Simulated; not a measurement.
Coulomb parameter of the 6d shell of neutral seaborgium in the model configuration [Rn] 5f14 6d3 7s2 7p1, as a second difference U = [E(n + 0.25) + E(n - 0.25) - 2 E(n)] / (0.25)^2 with all orbitals relaxed. "Bare": the charge of the atom changes with n. "Screened": the 7p shell takes up the change at fixed total charge, which measures U(6d,6d) + U(7p,7p) - 2 U(6d,7p). All-electron calculation, scalar-relativistic Kohn-Sham, PBE, spin-unpolarised, spherical densities, finite nucleus; Fermi nuclear charge, rms radius 5.97 fm (estimated from 0.836 A^(1/3) + 0.57 fm). Program: a radial shooting solver on a logarithmic mesh with Libxc functionals.

| case | configuration | E - E(n) (eV) |
|---|---|---|
| start | [Rn] 5f14 6d3 7s2 7p1 | 0.000 |
| bare +0.25 | [Rn] 5f14 6d3.25 7s2 7p1 | -1.288 |
| bare -0.25 | [Rn] 5f14 6d2.75 7s2 7p1 | 1.753 |
| screened +0.25 | [Rn] 5f14 6d3.25 7s2 7p0.75 | -0.931 |
| screened -0.25 | [Rn] 5f14 6d2.75 7s2 7p1.25 | 1.022 |

U(bare) = 7.440 eV, U(screened by 7p) = 1.451 eV, against the Slater integral F0(6d,6d) = 11.172 eV with frozen orbitals. The step up makes a negative ion, whose loosely bound charge lowers the bare value.

Cost: 5 timed runs behind this took 0.15 to 0.16 s of wall time each (median 0.16 s), on one thread (processor not recorded).
